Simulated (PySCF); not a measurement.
A side-by-side comparison of computed properties.

First species: C₃H₁₂FNSi₂.
Z-matrix (Å and degrees, GFN2-xTB geometry), rows numbered from 1:
```
C 
N   1  1.4484
C   2  1.4523  1  114.55
C   3  1.5234  2  106.71  1  -167.08
Si  4  1.9128  3  104.28  2    36.47
Si  4  1.8868  3  112.73  2   162.84
F   6  1.6193  4  107.93  3    51.77
H   1  1.0902  2  108.73  3    62.78
H   1  1.0887  2  109.23  3  -178.86
H   1  1.0993  2  113.06  3   -57.60
H   2  1.0160  1  109.60  3   122.90
H   3  1.1024  2  113.20  1    68.65
H   3  1.0944  2  107.06  1   -49.57
H   4  1.0951  3  108.29  2   -77.47
H   5  1.4743  4  106.58  3   161.78
H   5  1.4615  4  112.28  3   -81.61
H   5  1.4585  4  110.47  3    44.91
H   6  1.4559  4  112.97  3   -61.80
H   6  1.4547  4  113.03  3   166.01
```

Second species: C₄H₅Cl₂F.
SMILES: `FC/C=C/C(Cl)Cl`

Levels: PBE0/def2-SVPD for dipole moment, HOMO energy, LUMO energy, HOMO–LUMO gap, static isotropic polarisability and electronic spatial extent ⟨r²⟩ about the centre of nuclear charge; TDDFT PBE0/def2-SVPD for lowest singlet excitation; TDA PBE0/def2-SVPD for lowest triplet excitation (Tamm–Dancoff); GFN2-xTB for rotational constant A and rotational constant C. Geometries: GFN2-xTB. All species are isolated and taken at one optimised geometry, non-relativistic unless stated; the electronic structure was computed with PySCF and density fitting.

The conformers computed, where there is a choice (atom-mapped SMILES and torsion angles):
- `[CH3:1][NH:2][CH2:3][C@@H:4]([SiH3:5])[SiH2:6][F:7]`: C1–N2–C3–C4 -167°, N2–C3–C4–Si5 36°, C3–C4–Si6–F7 52°
- `[F:1][CH2:2]/[CH:3]=[CH:4]/[CH:5]([Cl:6])[Cl:7]`: F1–C2–C3–C4 0°, C3–C4–C5–Cl6 -120°

Values for the first species:

| Property | Result |
| --- | --- |
| Dipole moment | 2.24 D |
| HOMO energy | -7.01 eV |
| LUMO energy | 0.06 eV |
| HOMO–LUMO gap | 7.07 eV |
| Lowest singlet excitation | 5.99 eV |
| Lowest triplet excitation (Tamm–Dancoff) | 5.82 eV |
| Static isotropic polarisability | 98.5 au |
| Electronic spatial extent ⟨r²⟩ about the centre of nuclear charge | 1536 bohr² |
| Rotational constant A | 2.374 GHz |
| Rotational constant C | 0.751 GHz |

(1) Estimate the same properties for the second species, and the change in each.

Results:

(1) 
```json
{"property": "dipole moment", "first": "2.24 D", "second": "3.35 D", "second less first": "+1.11 D"}
{"property": "HOMO energy", "first": "-7.01 eV", "second": "-8.07 eV", "second less first": "-1.06 eV"}
{"property": "LUMO energy", "first": "0.06 eV", "second": "-0.89 eV", "second less first": "-0.95 eV"}
{"property": "HOMO–LUMO gap", "first": "7.07 eV", "second": "7.18 eV", "second less first": "+0.11 eV"}
{"property": "lowest singlet excitation", "first": "5.99 eV", "second": "6.48 eV", "second less first": "+0.49 eV"}
{"property": "lowest triplet excitation (Tamm–Dancoff)", "first": "5.82 eV", "second": "4.25 eV", "second less first": "-1.57 eV"}
{"property": "static isotropic polarisability", "first": "98.5 au", "second": "81.0 au", "second less first": "-17.5 au"}
{"property": "electronic spatial extent ⟨r²⟩ about the centre of nuclear charge", "first": "1536 bohr²", "second": "1507 bohr²", "second less first": "-29 bohr²"}
{"property": "rotational constant A", "first": "2.374 GHz", "second": "2.664 GHz", "second less first": "+0.290 GHz"}
{"property": "rotational constant C", "first": "0.751 GHz", "second": "0.704 GHz", "second less first": "-0.047 GHz"}
```

On the first: In atomic units the dipole is 0.88 e·bohr (1 au = 2.5417 D). S1 lies 1.08 eV below the HOMO–LUMO gap; its leading configuration is HOMO→LUMO, weight 0.70.

On the second: The polarisability is 12.01 Å³ as a volume (1 au = 0.148185 Å³), or 1.13 au for each of the 72 electrons. The vertical singlet–triplet gap S1 − T1 is 2.23 eV (TDDFT singlet less Tamm–Dancoff triplet; S1: HOMO→LUMO+1, weight 0.86; T1: HOMO→LUMO, weight 0.85).

Time and hardware: of two timed runs behind this (TDDFT PBE0/def2-SVPD; inputs of 12 to 19 atoms), the shorter took 24 s of wall time and the longer 1.9 min, on one thread of Arm Neoverse N1 or Arm Neoverse V1. The hosts were shared with other jobs.
